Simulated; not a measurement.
The mean radii <r> (bohr) of the occupied orbitals of an atom or ion are listed with their occupations. Calculated with a radial shooting solver on a logarithmic mesh with Libxc functionals: scalar-relativistic Kohn-Sham, PBE, spin-polarised, spherical densities, finite nucleus; Fermi nuclear charge, rms radius of each element as measured or else 0.836 A^(1/3) + 0.57 fm.

orbital  occ.      <r>
1s down     1  0.01033
1s up       1  0.01033
2s up       1  0.04335
2s down     1  0.04335
2p up       3  0.04307
2p down     3  0.04307
3s up       1   0.1129
3s down     1   0.1129
3p up       3   0.1216
3p down     3   0.1216
3d up       5   0.1120
3d down     5   0.1120
4s up       1   0.2409
4s down     1   0.2410
4p up       3   0.2683
4p down     3   0.2683
4d up       5   0.2770
4d down     5   0.2770
4f up       7   0.2639
4f down     7   0.2639
5s up       1   0.4786
5s down     1   0.4786
5p up       3   0.5509
5p down     3   0.5509
5d up       5   0.6251
5d down     5   0.6249
6s up       1    1.001
6s down     1   0.9973
6p up       3    1.262
5f up       7   0.7766
6p down     3    1.256
5f down     7   0.7738
7s up       1    2.657
7s down     1    2.746
6d up       5    1.966
6d down     2    2.020

Name the element and its charge. Open shells, if any, are filled with parallel spins first.

Answer. Z = 109, meitnerium, charge 0: Mt in [Rn] 5f14 6d7 7s2. The 1s radius gives Z: for a bare nucleus <r> = (2 gamma + 1)/(2Z) with gamma = sqrt(1 - (Z/c)^2), 0.01015 bohr for Z = 109, and screening makes it slightly larger (0.01033 here). The occupations add up to 109, and the charge is Z minus that.

Run time: the calculation behind this took 0.49 s on one thread of Arm Neoverse N1. The host was shared, so the time is rough.
